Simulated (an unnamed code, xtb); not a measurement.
One start relaxed at several levels (xtb for GFN2-xTB, else the unnamed code in def2-TZVP; the unnamed code runs restricted): C3H8Si2, drawn as [SiH3][SiH2]C1C=C1.

```xyz
13

Si    -0.6172     1.1866    -1.4241
C     -0.4538    -1.6756     0.6388
C     -0.6650    -0.6177     1.6118
C      0.5971    -0.8517     1.0556
Si     1.1105     0.4230    -0.2189
H     -0.1361     2.1780    -2.3975
H     -1.2489     0.0635    -2.1322
H     -1.5977     1.8116    -0.5242
H     -0.8321    -2.4939     0.0363
H     -1.3177    -0.0605     2.2745
H      1.3253    -1.3347     1.7388
H      1.7442     1.5560     0.4710
H      2.0915    -0.1845    -1.1299
```
Charge 0, spin multiplicity 1.

Bonds are judged by distance (1.2 times the sum of covalent radii, 1.32 for bridging hydrogen, 1.5 where pieces are held stiffly; atoms across a flat four-ring of two O, N, S or halogen bridges, and doubly bridged s-block atoms, are not joined).

```
level     first stationary point  lowering from it (kcal/mol)  final structure  point group   C–C bonds (Å)  C–Si bonds (Å)  Si–Si bonds (Å)  lowest mode (cm⁻¹)  rough cost (core-s, shared machine)
--------  ----------------------  ---------------------------  ---------------  -----------  --------------  --------------  ---------------  ------------------  -----------------------------------
GFN2-xTB                 minimum                          0.0       same bonds           Cs  1.293 to 1.513           1.891            2.306                  26                                    -
PBE                      minimum                          0.0       same bonds           Cs  1.294 to 1.526           1.888            2.352                  53                                  600
PBE0                     minimum                          0.0       same bonds           Cs             ___             ___              ___                  57                                  900
```

Problem. Estimate the withheld PBE0 entries.

Solution. 
- PBE0, C–C bonds (Å): 1.283 to 1.515
- PBE0, C–Si bonds (Å): 1.876
- PBE0, Si–Si bonds (Å): 2.344

GFN2-xTB, PBE: Another start of this set ends 34.8 kcal/mol lower at this level (C1C[Si][SiH2]C1; C1).
PBE0: Another start of this set ends 36.4 kcal/mol lower at this level (C1C[Si][SiH2]C1; C1).
